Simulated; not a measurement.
The numbers below are computed, except where a source is named.
Neutral neptunium, 93 electrons, occupied as [Rn] 5f4 7s2 7p1 (not the ground configuration). Level of theory: non-relativistic Kohn-Sham, TPSS, spin-polarised, spherical densities, point nucleus; open shells are filled with parallel spins first (spin-orbit coupling, left out, can overturn this in heavy ions); meta-GGA in the generalised Kohn-Sham scheme; relativity is left out, which matters for an element this heavy (a radial shooting solver on a logarithmic mesh with Libxc functionals).

Normalised radial functions P(r) = r R(r), r in bohr:

r	6p down	7p up
0.001715	0.0022	0.0007
0.002381	0.0041	0.0012
0.003305	0.0075	0.0022
0.004625	0.0138	0.0041
0.006421	0.0243	0.0073
0.008913	0.0416	0.0125
0.01247	0.0684	0.0205
0.01731	0.1032	0.0310
0.02404	0.1393	0.0418
0.03363	0.1563	0.0469
0.04669	0.1184	0.0355
0.06481	0.0011	0.0003
0.0907	-0.1601	-0.0481
0.1259	-0.2110	-0.0633
0.1748	-0.0216	-0.0061
0.2446	0.2674	0.0804
0.3395	0.2199	0.0648
0.4713	-0.2209	-0.0683
0.6595	-0.4489	-0.1311
0.9156	0.0051	0.0164
1.271	0.6663	0.2014
1.779	0.8628	0.1659
2.469	0.5607	-0.1008
3.427	0.2049	-0.3947
4.796	0.0411	-0.5073
6.658	0.0039	-0.3603
9.242	0.0001	-0.1531
12.93	0.0000	-0.0371
17.95	0.0000	-0.0045

6p down: eigenvalue -24.999 eV, 4 radial nodes at r = 0.0650, 0.179, 0.406, 0.913 bohr, <r> = 1.86 bohr, 90 % of the charge inside 2.67 bohr. 7p up: eigenvalue -2.495 eV, 5 radial nodes at r = 0.0649, 0.179, 0.404, 0.893, 2.22 bohr, <r> = 5.29 bohr, 90 % of the charge inside 7.64 bohr.

Timing: the run behind this took 0.39 s of wall time on one thread (processor not recorded).
